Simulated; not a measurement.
Reactions of CH$_{5}$PS, SMILES `CSP`.

Isolated molecules relaxed with PBE0-D4/def2-TZVP; ΔE leaves out vibrations. CBS: MP2 limit from def2 TZ/QZ plus the TZ coupled-cluster correction, frozen cores. This one scheme is used for every species, atoms too. Functionals use def2-TZVPP. Open shells (•) are unrestricted, without spin–orbit coupling. Spin–orbit coupling would lower the free atoms: a little for C, S. Elements past krypton have def2 core potentials. For Ga, Sb, Te outer-core shells are correlated without core-valence functions, so the limit isn't a true one: a few kJ/mol of doubt a bond, and 10 to 20 or more in all where bonds break to atoms. Scalar relativity is left out up to krypton. Each species was taken in one conformer, which may not be the lowest.

```tsv
reaction	r2SCAN-D4 (kJ/mol)	LDA (SPW92) (kJ/mol)	MP2/CBS(def2) (kJ/mol)
`CSP` + `[OH][SbH2]` → `P[O][SbH2]` + CH₃SH	26	29	23
`CSP` → C• + 5 H• + P• + S•	2537	2895	2528
`CSP` + `C=C(O)C=N` → `C=C(C=N)OC` + `PS`	78	87	79
`CSP` + `C1N[SiH2]1` → `PN1C[SiH2]1` + CH₃SH	20	19	14
`CSP` + `N=C(O)O` → `OC(O)=NP` + CH₃SH	22	15	24
`CSP` → `[CH2]` (triplet) + `PS`	406	499	443
`CSP` + H₂Te → `P[TeH]` + CH₃SH	-21	-17	-26
`CSP` + `[OH][Ga]([Cl])[Cl]` → `C[O][Ga]([Cl])[Cl]` + `PS`	51	49	59
`CSP` + `N=C(F)F` → `FC(F)=NP` + CH₃SH	37	33	38
`CSP` + `N[SiH3]` → `[SiH3]NP` + CH₃SH	31	29	29
```

Problem. Give the CCSD(T)/CBS values in the same order. (Best estimate.)

Solution. The program gave: 19, 2530, 70, 14, 23, 427, -24, 52, 36, 26 kJ/mol.

Largest T1 diagnostic: 0.015, for `P[O][SbH2]`.

Wall-clock times of runs on species here (3 to 13 atoms): PBE0-D4/def2-TZVPP single point (20 runs), 0.25 to 6 s each; r2SCAN-D4/def2-TZVPP single point (20 runs), 0.6 to 10 s each; CCSD(T)/def2-TZVPP single point (20 runs), 0.75 s to 6.1 min each; PBE0-D4/def2-TZVP vibrational analysis (20 runs), 1.5 s to 3.8 min each. They ran on 2 to 4 threads of various AMD EPYC, Arm Neoverse and Intel Xeon processors (where recorded). Some hosts were shared, so the times are rough. The program was a development build.
